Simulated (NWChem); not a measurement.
System: InH2OF3; SMILES of its parts O.[F][In]([F])[F]

Here is an NWChem input.

```
start job
memory heap 200 mb stack 900 mb global 1100 mb
geometry units angstroms noautoz
  In    -0.111070    -0.186435     0.038909
  F     -0.926242     0.475011     1.681414
  F      0.822643    -1.885611    -0.030142
  F     -0.734536     0.649607    -1.637323
  O      1.292742     1.585396    -0.217287
  H      0.831468     1.889733    -1.022437
  H      1.168225     2.275584     0.449350
end
basis spherical
  * library def2-svp
end
ecp
  In library def2-ecp
end
dft
  xc xpbe96 cpbe96
  iterations 150
  mulliken
end
task dft energy
```

Geometry: optimised at PBE0/def2-SVP. def2 effective core potentials on In; no spin-orbit coupling.

Problem. What results follow from this input? (PBE/def2-SVP with def2 effective core potentials on In.) Quantities: basis functions; energy (Ha); highest occupied level (eV); orbital gap (eV); dipole (D).

Solution. 
```
Property                      Result
---------------------------  -------
number of basis functions         92
energy (Ha)                  -565.52
highest occupied level (eV)    -8.09
orbital gap (eV)                4.96
dipole (D)                      3.64
```
